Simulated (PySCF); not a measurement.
Molecule: SMILES [PH2][GeH2][CH]1CCC1, C$_{4}$H$_{11}$GeP.

Mapped SMILES: `[PH2:1][GeH2:2][CH:3]1[CH2:4][CH2:5][CH2:6]1`. Each H is labelled by its parent atom. Ha(C4), Ha(C5), Ha(C6) are cis to Ge2 on the ring; Hb(C4), Hb(C5), Hb(C6) are trans to Ge2 on the ring.

Geometry PBE0-D3(BJ)/def2-SVP throughout; GIAO in PySCF, gas phase, one conformer, non-relativistic; equivalent atoms averaged; functional PBE0.

Task: How do the shifts δ (against H3PO4, GeMe4, TMS at the same level) depend on the basis set? (a selection of nuclei; ppm; last column core-seconds on 1 thread of an Arm Neoverse V1, shared host)

Result: 
| basis set | functions | P1 | Ge2 | C5 | C3 | H(Ge2) | Hb(C4)/Hb(C6) | Ha(C5) | H(C3) | H(P1) | core-s |
| --- | --- | --- | --- | --- | --- | --- | --- | --- | --- | --- | --- |
| STO-3G | 58 | -207.8 | -70.6 | 28.8 | 18.0 | 2.00 | 1.44 | 1.41 | 0.90 | -0.09 | 6.7 |
| pcSseg-0 | 96 | -374.4 | -130.3 | 19.8 | 19.9 | 4.69 | 2.26 | 2.09 | 1.47 | 1.30 | 12 |
| 6-31G | 98 | -286.7 | -69.2 | 21.0 | 24.1 | 4.46 | 2.45 | 2.27 | 1.72 | 1.19 | 14 |
| 6-31G* | 128 | -245.3 | -82.8 | 19.9 | 23.7 | 4.41 | 2.38 | 2.18 | 1.97 | 1.47 | 18 |
| cc-pVDZ | 156 | -253.7 | -105.1 | 20.1 | 25.3 | 4.20 | 2.32 | 2.06 | 1.98 | 1.19 | 24 |
| def2-SVP | 161 | -260.9 | -128.4 | 16.5 | 20.4 | 4.17 | 2.12 | 1.86 | 1.76 | 1.28 | 22 |
| pcSseg-1 | 188 | -292.7 | -131.4 | 19.5 | 23.3 | 4.09 | 2.36 | 2.11 | 1.95 | 1.44 | 28 |
| aug-cc-pVDZ | 254 | -272.1 | -112.9 | 19.5 | 25.7 | 4.40 | 2.50 | 2.20 | 2.18 | 1.33 | 51 |
| def2-TZVP | 275 | -303.2 | -119.6 | 19.4 | 24.5 | 4.37 | 2.48 | 2.17 | 2.14 | 1.47 | 52 |

Task: Which nucleus among those listed moves most, in ppm?

Result: P1 (phosphorus bonded to Ge, 2 H): from -374.4 ppm with pcSseg-0 to -207.8 ppm with STO-3G. The smallest spread is 0.86 ppm, at Ha(C5). Proton shifts span only some 12 ppm, so a few tenths of a ppm matter as much there as several ppm in carbon.

Task: Taking the largest basis, def2-TZVP (275 functions), as the yardstick, rank the others by their worst heavy-atom deviation.

Result: pcSseg-1 11.7 ppm (188 functions), aug-cc-pVDZ 31.1 ppm (254 functions), def2-SVP 42.3 ppm (161 functions), cc-pVDZ 49.5 ppm (156 functions), 6-31G 50.4 ppm (98 functions), 6-31G* 57.9 ppm (128 functions), pcSseg-0 71.3 ppm (96 functions), STO-3G 95.3 ppm (58 functions).

Relativistic effects, spin–orbit coupling among them, are left out; they matter for Ge and for the light atoms bonded to it.

A small basis that lands close on one nucleus may do so by chance; judge by the trend and by all nuclei.
